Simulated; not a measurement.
Species: Cd12+. Configuration: [Ar] 3d9 4s2 4p6 4d1 (not the ground configuration).

Calculated with a radial shooting solver on a logarithmic mesh with Libxc functionals: scalar-relativistic Kohn-Sham, LDA (Slater exchange, Perdew-Wang correlation), spin-polarised, spherical densities, finite nucleus; open shells are filled with parallel spins first (spin-orbit coupling, left out, can overturn this in heavy ions); Fermi nuclear charge, rms radius 4.6087 fm.

Energy parts (eV):
part                       energy
total                 -150410.676
kinetic                156558.948
electron-nucleus      -353574.803
Hartree                 50373.015
exchange-correlation    -3767.835

Orbitals (lengths in bohr, moments of r in powers of bohr):
orbital  occ.  eigenvalue (eV)      <r>
1s up       1        -26792.36  0.03043
1s down     1        -26792.29  0.03043
2s up       1        -4238.775   0.1317
2s down     1        -4236.237   0.1317
2p up       3        -3837.104   0.1149
2p down     3        -3835.113   0.1148
3s up       1        -1016.277   0.3550
3s down     1        -1013.569   0.3552
3p up       3        -884.6795   0.3525
3p down     3        -881.9350   0.3527
3d up       5        -681.1942   0.3271
3d down     4        -677.9980   0.3275
4s up       1        -346.9655   0.8033
4s down     1        -345.1142   0.8041
4p up       3        -303.4377   0.8417
4p down     3        -301.6233   0.8428
4d up       1        -237.2823   0.9067
4d down     0        -235.5158   0.9089

The highest occupied level is 4d up at -237.28 eV. The density falls to 0.001 e/bohr^3 at r = 2.01 bohr. Summed over all electrons, <r^2> = 9.634 bohr^2, which gives a Langevin (diamagnetic) susceptibility term of -7.63 x 10^-6 cm^3/mol. Spin moment in Bohr magnetons: 2.

Cost: the run behind this took 0.16 s on one thread (processor not recorded).
